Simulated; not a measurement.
Reaction (formal exchange of groups at the Si–Ge bond): `C[SiH2][GeH3]` + `NBF` → `C[SiH2]B(N)F` + GeH₄

Program: an electronic-structure code. Geometries: PBE0-D4/def2-TZVP. ΔE: electronic, gas phase. CBS: MP2 limit from def2 TZ/QZ plus the TZ coupled-cluster correction, frozen cores. This one scheme is used for every species. Functionals use def2-TZVPP. For Ge outer-core shells are correlated without core-valence functions, which leaves a few kJ/mol of doubt a bond. Scalar relativity is left out up to krypton. One conformer a species, not always the lowest.

| species | revPBE-D4 energy (Eh) |
| --- | --- |
| `C[SiH2][GeH3]` | -2409.22671 |
| `NBF` | -181.37598 |
| `C[SiH2]B(N)F` | -511.35609 |
| GeH₄ | -2079.23240 |

(1) Work out ΔE.

Largest T1 diagnostic among the species: 0.012.

Answers

(1) ΔE = (-511.35609) + (-2079.23240) − (-2409.22671) − (-181.37598) = 0.01420 Eh = +37.3 kJ/mol. CCSD(T)/CBS gives +42.4 kJ/mol.

At CCSD(T), def2-SVP lies −8.7 kJ/mol from the extrapolated value and def2-TZVPP −2.2 kJ/mol. Leaving LDA and LC-ωPBE aside and taking each functional with its dispersion term where it has one, the values, not all of them listed here, spread over 8.9 kJ/mol, from B97M-V to BHLYP-D4.

Wall-clock times of runs on species here (5 to 12 atoms): revPBE-D4/def2-TZVPP single point (4 runs), 0.35 to 1.4 s each; PBE0-D4/def2-TZVP vibrational analysis (4 runs), 11 s to 2 min each. They ran on 2 to 4 threads of Arm Neoverse V2 or Intel Xeon Platinum 8375C (where recorded). Some hosts were shared, so the times are rough. The program was a development build.
